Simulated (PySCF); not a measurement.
Isomers of C6H9ClO2Si, mass 176.006 u with the commonest isotopes. Level of theory: PBE0/pcSseg-1 in PySCF (dipole) on a GFN2-xTB geometry, gas phase. One conformer each, none proved a minimum here; rigid rotors.

Task: Order these by rotational constant B, largest first.
A. `[O:1]=[C:2]([OH:3])[C@@H:4]1[CH:5]=[CH:6][C@H:7]([Cl:8])[C@H:9]1[SiH3:10]` with O1–C2–O3–H -1°, O1–C2–C4–C5 115°, C2–C4–C5–C6 -130°, C5–C6–C7–Cl8 127°, C6–C7–C9–Si10 -136°, C2–C4–C9–C7 132°
B. `[CH3:1][O:2][C:3](=[O:4])[C:5]#[C:6][CH2:7][SiH2:8][CH2:9][Cl:10]` with C1–O2–C3–O4 0°, C6–C7–Si8–C9 55°, C7–Si8–C9–Cl10 65°
C. `[CH3:1][O:2][SiH2:3][C:4](=[O:5])[C:6]#[C:7][CH2:8][CH2:9][Cl:10]` with C1–O2–Si3–C4 49°, O2–Si3–C4–O5 -44°, C7–C8–C9–Cl10 179°
D. `[O:1]=[CH:2][O:3][C@@H:4]1[CH:5]=[CH:6][CH2:7][CH2:8][Si@H:9]1[Cl:10]` with O1–C2–O3–C4 1°, C2–O3–C4–C5 125°, O3–C4–C5–C6 -155°, C5–C6–C7–C8 -14°, C6–C7–C8–Si9 48°, C7–C8–Si9–Cl10 -176°
E. `[CH3:1][C:2]([CH3:3])=[C:4]([CH:5]=[O:6])[C:7](=[O:8])[SiH2:9][Cl:10]` with C2–C4–C5–O6 -160°, C2–C4–C7–O8 -33°, C4–C7–Si9–Cl10 -50°

Result: D (967.4 MHz), A (710.7 MHz), E (694.1 MHz), B (362.4 MHz), C (241.1 MHz).

Task: Order these by radius of gyration √(Σ m r²/M), smallest first.
A. `[CH3:1][O:2][SiH2:3][C:4](=[O:5])[C:6]#[C:7][CH2:8][CH2:9][Cl:10]` with C1–O2–Si3–C4 49°, O2–Si3–C4–O5 -44°, C7–C8–C9–Cl10 179°
B. `[O:1]=[CH:2][O:3][C@@H:4]1[CH:5]=[CH:6][CH2:7][CH2:8][Si@H:9]1[Cl:10]` with O1–C2–O3–C4 1°, C2–O3–C4–C5 125°, O3–C4–C5–C6 -155°, C5–C6–C7–C8 -14°, C6–C7–C8–Si9 48°, C7–C8–Si9–Cl10 -176°
C. `[O:1]=[C:2]([OH:3])[C@@H:4]1[CH:5]=[CH:6][C@H:7]([Cl:8])[C@H:9]1[SiH3:10]` with O1–C2–O3–H -1°, O1–C2–C4–C5 115°, C2–C4–C5–C6 -130°, C5–C6–C7–Cl8 127°, C6–C7–C9–Si10 -136°, C2–C4–C9–C7 132°
D. `[CH3:1][O:2][C:3](=[O:4])[C:5]#[C:6][CH2:7][SiH2:8][CH2:9][Cl:10]` with C1–O2–C3–O4 0°, C6–C7–Si8–C9 55°, C7–Si8–C9–Cl10 65°
E. `[CH3:1][C:2]([CH3:3])=[C:4]([CH:5]=[O:6])[C:7](=[O:8])[SiH2:9][Cl:10]` with C2–C4–C5–O6 -160°, C2–C4–C7–O8 -33°, C4–C7–Si9–Cl10 -50°

Result: B (2.219 Å), E (2.330 Å), C (2.382 Å), D (3.014 Å), A (3.536 Å).

Task: Order these by out-of-plane moment Σ m c² = (Ia + Ib − Ic)/2, smallest first.
A. `[O:1]=[C:2]([OH:3])[C@@H:4]1[CH:5]=[CH:6][C@H:7]([Cl:8])[C@H:9]1[SiH3:10]` with O1–C2–O3–H -1°, O1–C2–C4–C5 115°, C2–C4–C5–C6 -130°, C5–C6–C7–Cl8 127°, C6–C7–C9–Si10 -136°, C2–C4–C9–C7 132°
B. `[CH3:1][O:2][SiH2:3][C:4](=[O:5])[C:6]#[C:7][CH2:8][CH2:9][Cl:10]` with C1–O2–Si3–C4 49°, O2–Si3–C4–O5 -44°, C7–C8–C9–Cl10 179°
C. `[O:1]=[CH:2][O:3][C@@H:4]1[CH:5]=[CH:6][CH2:7][CH2:8][Si@H:9]1[Cl:10]` with O1–C2–O3–C4 1°, C2–O3–C4–C5 125°, O3–C4–C5–C6 -155°, C5–C6–C7–C8 -14°, C6–C7–C8–Si9 48°, C7–C8–Si9–Cl10 -176°
D. `[CH3:1][C:2]([CH3:3])=[C:4]([CH:5]=[O:6])[C:7](=[O:8])[SiH2:9][Cl:10]` with C2–C4–C5–O6 -160°, C2–C4–C7–O8 -33°, C4–C7–Si9–Cl10 -50°
E. `[CH3:1][O:2][C:3](=[O:4])[C:5]#[C:6][CH2:7][SiH2:8][CH2:9][Cl:10]` with C1–O2–C3–O4 0°, C6–C7–Si8–C9 55°, C7–Si8–C9–Cl10 65°

Result: B (31.92 u·Å²), C (49.32 u·Å²), E (74.63 u·Å²), D (121.87 u·Å²), A (122.96 u·Å²).

| SMILES | point group | Ia (u·Å²) | Ib (u·Å²) | Ic (u·Å²) | κ | μa (D) | μb (D) | μc (D) |
| --- | --- | --- | --- | --- | --- | --- | --- | --- |
| O=CO[C@@H]1C=CCC[Si@H]1Cl | C1 | 393.47 | 522.43 | 817.25 | 0.05 | 2.16 | 1.69 | 0.49 |
| CO[SiH2]C(=O)C#CCCCl | C1 | 136.32 | 2095.88 | 2168.37 | -1.00 | 0.11 | 1.05 | 0.29 |
| O=C(O)[C@@H]1C=C[C@H](Cl)[C@H]1[SiH3] | C1 | 410.75 | 711.12 | 875.95 | -0.59 | 2.03 | 0.17 | 2.53 |
| COC(=O)C#CC[SiH2]CCl | C1 | 278.86 | 1394.44 | 1524.03 | -0.96 | 0.36 | 2.34 | 0.18 |
| CC(C)=C(C=O)C(=O)[SiH2]Cl | C1 | 349.38 | 728.06 | 833.69 | -0.79 | 5.02 | 2.06 | 0.27 |

Cost: 5 timed runs behind this (PBE0/pcSseg-1 NMR shielding; inputs of 19 atoms) took 60 s to 2.1 min of wall time each (median 1.9 min), on one thread of various Arm Neoverse and Intel Xeon processors. The hosts were shared with other jobs, which can slow a run.
